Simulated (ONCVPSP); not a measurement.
# Pseudopotential generation for Th: ONCV, PBE, scalar-relativistic.

* Element: Th (Z = 90)
* Generator: ONCVPSP 4.0.1
* Type: optimised norm-conserving Vanderbilt (ONCV)
* Functional: PBE
* Relativity: scalar-relativistic
* Frozen core: [Xe] 4f14 5d10
* Valence charge: 12
* Reference configuration: 6s2 6p6 6d2 7s2
* Partial waves: 6s+7s: rc 2.85 bohr, ncon 5, nbas 10, qcut 5 1/bohr, 2 projectors; 6p: rc 1.90 bohr, ncon 4, nbas 7, qcut 5 1/bohr, 3 projectors, debl 1.7 Ha; 6d: rc 3.05 bohr, ncon 4, nbas 8, qcut 3 1/bohr, 3 projectors, debl 2.6 Ha; f scattering state at 0.03 Ha: rc 3.25 bohr, ncon 3, nbas 7, qcut 3.1 1/bohr, 2 projectors, debl 0.3 Ha
* Local potential: polynomial inside 1.35 bohr (lpopt 5, dvloc0 0 Ha)
* Core correction: none

In the f channel the program set the typed energies aside and used -0.140, 0.160 Ha.

All-electron outer shells of the reference configuration (PBE, scalar-relativistic, ld1.x):

```csv
shell,level (eV),outermost node (bohr),outermost maximum (bohr)
6s,-45.89,0.81,1.42
6p,-23.33,0.93,1.67
7s,-4.41,1.82,3.53
6d,-3.08,1.13,2.43
```

Task: Does the generator finish with these settings?

Result: Yes, a potential is produced and its reference levels are reproduced.

Task: Estimate the cutoffs (Ha) at which the residual kinetic energy of the hardest occupied pseudo-wave falls to 1 and 0.1 mHa per electron.

Result: 12 Ha and 33 Ha. The cutoffs count occupied waves only; projector 1 of the f channel, the hardest unoccupied one, needs 32 Ha at the loose tolerance.

Task: Does the potential have ghost states?

Result: Ghosts flagged at negative energy: s at -115.5 eV; GHOST(+) flagged for f at 15.3 eV, p at 94.6 eV, d at 180.0 eV. A true bound ghost makes a file unfit for plane-wave use.

Task: Which valence shell sets the plane-wave cutoff?

Result: 6p: 12 Ha for 1 mHa per electron, against 8 Ha for 6s.

Task: Tests: 6s2 6p6 6d2 7s1; 6s2 6p6 6d2 7s0; 6s2 6p6 6d1 7s0; 5f1 6s2 6p6 6d2 7s0. Which has the largest error in its energy relative to the reference configuration, and how large is it?

Result: 5f1 6s2 6p6 6d2 7s0, with +939 meV (all-electron minus pseudo) on +7.96 eV.

Run time: the ONCVPSP run behind this took 5.2 s of wall time on one thread (processor not recorded).
